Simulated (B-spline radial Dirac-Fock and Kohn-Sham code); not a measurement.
Radiative decay of the M5 hole in Md

System: atomic mendelevium, configuration [Rn] 5f13 6d2 (an excited configuration).

The computed values come from a radial B-spline solver: independent-particle rates on relativistic LDA orbitals of the hole state (multipoles up to L = 3, Coulomb Auger matrix elements, transition energies from Dirac-Fock).

| line | multipole | energy (eV) | width (meV) | share (%) |
| --- | --- | --- | --- | --- |
| Mζ1 (M5-N3) | E1 | 3190.2 | 7.70 | 2.47 |
| Mα2 (M5-N6) | E1 | – | 13.3 | 4.27 |
| Mα1 (M5-N7) | E1 | – | 261 | 83.7 |
| M5-O3 | E1 | 4331.3 | 1.91 | 0.613 |
| M5-P3 | E1 | 4596.2 | 0.265 | 0.0852 |
| M5-O6 | E1 | 4613.0 | 1.36 | 0.438 |
| M5-O7 | E1 | 4615.4 | 26.2 | 8.42 |

The listed lines hold 100.0 % of the radiative rate. A dash stands for an energy that rests on an unreliable hole state. The radiative width is 0.312 eV in the length form and 0.313 eV in the velocity form; the two differ because the transition energies are not eigenvalue differences of the potential that gave the orbitals.
